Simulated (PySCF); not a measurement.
C4H6BFO, SMILES O=C1CCCB1F. Heavy atoms are numbered as in [O:1]=[C:2]1[CH2:3][CH2:4][CH2:5][B:6]1[F:7]. Hydrogens are named by the atom that carries them.

Geometry: B3LYP-D3(BJ)/def2-SVP. This is a generated structure with no PubChem entry under its InChIKey; it may be hypothetical. The values are those of a single conformer.

These are ωB97X/def2-TZVP (PySCF) values and carry that method's errors.

ESP charges are fitted to the potential on shells at 1.4 to 2.0 van der Waals radii. Atomic charges (e), one atom of each kind:

```tsv
atom	meta-Löwdin	ESP fit	IAO
O1	-0.38	-0.49	-0.38
C2	0.27	0.43	…
C3 (CH2)	-0.25	-0.23	-0.32
C4 (CH2)	-0.18	-0.07	…
C5 (CH2)	-0.35	-0.29	-0.45
B6	0.44	0.45	0.53
F7	-0.26	-0.28	…
H on C3	0.13	0.09	0.16
H on C4	0.11	0.05	…
H on C5	0.13	0.09	…
```

Fill in the missing entries. (An estimate is asked for; the answer gives what the named calculation found.)


- C2, IAO: 0.25
- C4 (CH2), IAO: -0.24
- F7, IAO: -0.28
- H on C4, IAO: 0.14
- H on C5, IAO: 0.16

Give the Mayer and Wiberg (Löwdin basis) orders of the bonds. (The exact figures need the calculation; the answer reports its results.)


```csv
bond,Mayer,Wiberg
O1–C2,2.03,2.67
C2–C3,0.90,1.14
C3–C4,0.95,1.18
C4–C5,0.94,1.14
C2–B6,0.95,1.00
C5–B6,1.02,1.23
B6–F7,1.27,2.11
```
